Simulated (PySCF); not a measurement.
**C5H7CuN2: core ionisation energies**

Species: Cu(py)(NH2), C5H7CuN2 (singlet state).
Cartesian coordinates in Å at the PBE0-D3(BJ)/def2-SVP level; atoms count from 1:
```
atom  x, y, z in Å
Cu1   -0.119   -0.020   -2.145
N2    -0.072   -0.002   -0.239
C3     0.011    1.155    0.439
C4     0.073    1.207    1.826
C5     0.048    0.016    2.548
C6    -0.041   -1.184    1.846
C7    -0.098   -1.149    0.459
H8     0.028    2.067   -0.162
H9     0.140    2.175    2.327
H10    0.097    0.023    3.639
H11   -0.066   -2.145    2.364
H12   -0.168   -2.069   -0.126
N13   -0.258   -0.035   -3.957
H14    0.233    0.749   -4.391
H15    0.159   -0.865   -4.383
```

Computed with PySCF, delta-SCF UKS SCAN, pcX-2 on the ionised atom (unc-x2c-TZVPall on a metal), pcseg-1 elsewhere, spin-free X2C. These are vertical core ionisation energies against the vacuum level, from separate self-consistent calculations with and without the core hole.

Problem. List the computed XPS lines with their assignment.

Solution. 
```tsv
atom(s)	environment	level	binding energy (eV)	2p1/2 (eV)	count
Cu1	copper bonded to 2 N	Cu 2p3/2	936.99	957.65	1
N13	nitrogen bonded to Cu and 2 H	N 1s	402.12	–	1
```

Problem. Give the binding energy of N 1s of N13 in hartree and in kJ/mol.

Solution. 402.12 eV = 14.7776 Eh = 38799 kJ/mol.

The list is incomplete; no value stands for N 1s of N2 (atom 2) (hole states with ⟨S²⟩ of 1 or more are left out). For 2p shells one spin-free hole was relaxed; a mean-field spin–orbit operator and the ground-state splitting of the three 2p orbitals were then diagonalised within the shell. The shell's mean is (2 × 2p3/2 + 2p1/2)/3, and the degeneracies 2j + 1 give areas of 2:1. 2p1/2 minus 2p3/2 (ligand field included): Cu 20.65 eV. Satellites of the metal's 2p lines aren't described. No level of carbon is listed. Isolated species at its PBE0-D3(BJ)/def2-SVP geometry, gas phase. Metal 2p energies of this one-determinant scheme are less reliable than its 1s energies.

The PySCF run behind this (15 atoms in its input) took 2.3 min of wall time on one thread of Arm Neoverse V1, with a peak memory of 0.78 GiB. The host was shared, so the time is rough.
